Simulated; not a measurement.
A family of molecules: the HOMO–LUMO gap

Gas-phase molecules, one atom swapped for its congeners: C3H5BCl2 `C=CCB(Cl)Cl`; C3H5AlCl2 `C=C[CH2][Al]([Cl])[Cl]`; C3H5Cl2Ga `C=C[CH2][Ga]([Cl])[Cl]`; C3H5Cl2In `C=C[CH2][In]([Cl])[Cl]`. All are singlets with charge 0.

Shapes, held fixed at every level: PBE0-D4/def2-TZVP. Flexible molecules stand in one conformer, not always the lowest. Programs: an electronic-structure code. Values in eV.

Problem. How should the HOMO–LUMO gap change along the series?

Solution. At wB97M-V/def2-TZVPP the HOMO–LUMO gap isn't monotonic: it is largest for Ga and smallest for Al (10.79 and 10.25 eV). 2 of 6 levels show this order throughout; 2 agree on the largest and the smallest. For atoms past krypton def2 sets carry core potentials with scalar relativity. Relativity is left out for Ga. Orbital gaps aren't excitation energies, and the LUMO depends on the basis.

| level | C3H5BCl2 | C3H5AlCl2 | C3H5Cl2Ga | C3H5Cl2In |
| --- | --- | --- | --- | --- |
| SPW92/def2-TZVPP | 4.00 | 4.18 | 4.68 | 4.33 |
| PBE-D4/def2-TZVPP | 4.08 | 4.25 | 4.84 | 4.44 |
| B3LYP-D4/def2-TZVPP | 5.77 | 5.82 | 6.31 | 5.92 |
| r2SCAN0-D4/def2-TZVPP | 6.48 | 6.50 | 7.06 | 6.73 |
| wB97X-V/def2-TZVPP | 10.73 | 10.56 | 11.10 | 10.69 |
| wB97M-V/def2-TZVPP | 10.48 | 10.25 | 10.79 | 10.33 |

Timing: 24 timed runs behind this (inputs of 11 atoms) took 1.8 to 23 s of wall time each (median 9.5 s), on 4 threads of Arm Neoverse V1 or Arm Neoverse V2 (where recorded). Of these: PBE-D4/def2-TZVPP single point (4 runs), 2.9 to 5.5 s each; wB97M-V/def2-TZVPP single point (4 runs), 12 to 23 s each. Each time covers all that its run computed. Some hosts were shared, so the times are rough. The program was a development build.
